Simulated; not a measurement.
Nb(C5H4Me)2H2 (C₁₂H₁₆Nb). Total charge 0; doublet. Geometry PBE-D4/def2-SVP; atoms count from 1.

```
atom    x (Å)    y (Å)    z (Å)
 Nb1  -0.0765  -0.0737  -0.0958
  C2  -1.7385   1.5091   0.7050
  C3  -1.8461   2.0973   2.0815
  C4  -1.0647   2.1004  -0.4158
  C5  -1.3228   1.3107  -1.5805
  C6  -2.1564   0.2146  -1.1841
  C7  -2.4082   0.3347   0.2227
  H8  -2.0112   1.3132   2.8443
  H9  -2.6990   2.8086   2.1308
 H10  -0.9262   2.6479   2.3550
 H11  -0.4717   3.0210  -0.3825
 H12  -0.9534   1.5150  -2.5928
 H13  -2.5491  -0.5684  -1.8439
 H14  -3.0289  -0.3358   0.8306
 C15   2.0662  -1.1980  -0.3122
 C16   3.4297  -0.5857  -0.1790
 C17   1.3273  -1.8468   0.7330
 C18   0.1479  -2.4306   0.1721
 C19   0.1440  -2.1362  -1.2303
 C20   1.3230  -1.3755  -1.5273
 H21   3.6042   0.1847  -0.9538
 H22   4.2141  -1.3658  -0.2884
 H23   3.5595  -0.1077   0.8104
 H24   1.6361  -1.9033   1.7827
 H25  -0.6109  -3.0044   0.7180
 H26  -0.6169  -2.4539  -1.9533
 H27   1.6279  -1.0094  -2.5157
 H28   1.2006   1.1381   0.0418
 H29   0.1996   0.1998   1.6277
```

In the def2 sets Nb takes a core potential; there is no spin–orbit coupling. Single mean-field runs in def2-TZVP are fitted with def2-universal-jkfit.

(1) Estimate the Mulliken populations from the PBE0/def2-TZVP orbitals of the program.

(2) Where does the spin sit?

(3) And the Mayer bond orders between heavy atoms (over 0.3)?

Answers

(1) 
| atom | charge (e) | spin (α − β) | d electrons |
| --- | --- | --- | --- |
| Nb1 | 0.35 | 1.10 | 3.42 |
| C2 | 0.12 | -0.02 | – |
| C3 | -0.47 | 0.00 | – |
| C4 | -0.24 | -0.03 | – |
| C5 | -0.12 | 0.03 | – |
| C6 | -0.22 | 0.00 | – |
| C7 | -0.14 | 0.03 | – |
| H8 | 0.14 | 0.00 | – |
| H9 | 0.13 | 0.00 | – |
| H10 | 0.15 | 0.00 | – |
| H11 | 0.14 | 0.00 | – |
| H12 | 0.13 | 0.00 | – |
| H13 | 0.13 | 0.00 | – |
| H14 | 0.13 | 0.00 | – |
| C15 | 0.12 | -0.02 | – |
| C16 | -0.47 | 0.00 | – |
| C17 | -0.24 | -0.03 | – |
| C18 | -0.12 | 0.02 | – |
| C19 | -0.22 | 0.00 | – |
| C20 | -0.14 | 0.03 | – |
| H21 | 0.14 | 0.00 | – |
| H22 | 0.13 | 0.00 | – |
| H23 | 0.15 | 0.00 | – |
| H24 | 0.14 | 0.00 | – |
| H25 | 0.13 | 0.00 | – |
| H26 | 0.13 | 0.00 | – |
| H27 | 0.13 | 0.00 | – |
| H28 | -0.06 | -0.05 | – |
| H29 | -0.06 | -0.05 | – |
Mulliken values depend strongly on the basis.

(2) Summed by element: Nb 1.10, C 0.00, H -0.10, of 1 unpaired in all. Largest on single atoms: Nb1 1.10, H28 -0.05, H29 -0.05.

(3) Nb1–C2 0.32 (2.43 Å); Nb1–C4 0.37 (2.41 Å); Nb1–C5 0.34 (2.38 Å); Nb1–C6 0.38 (2.37 Å); Nb1–C7 0.33 (2.39 Å); Nb1–C15 0.32 (2.43 Å); Nb1–C17 0.37 (2.41 Å); Nb1–C18 0.34 (2.38 Å); Nb1–C19 0.38 (2.36 Å); Nb1–C20 0.33 (2.39 Å); C2–C3 0.93 (1.50 Å); C2–C4 1.20 (1.44 Å); C2–C7 1.21 (1.44 Å); C4–C5 1.25 (1.43 Å); C5–C6 1.23 (1.43 Å); C6–C7 1.21 (1.43 Å); C15–C16 0.93 (1.50 Å); C15–C17 1.20 (1.44 Å); C15–C20 1.21 (1.44 Å); C17–C18 1.25 (1.43 Å); C18–C19 1.23 (1.43 Å); C19–C20 1.21 (1.43 Å).
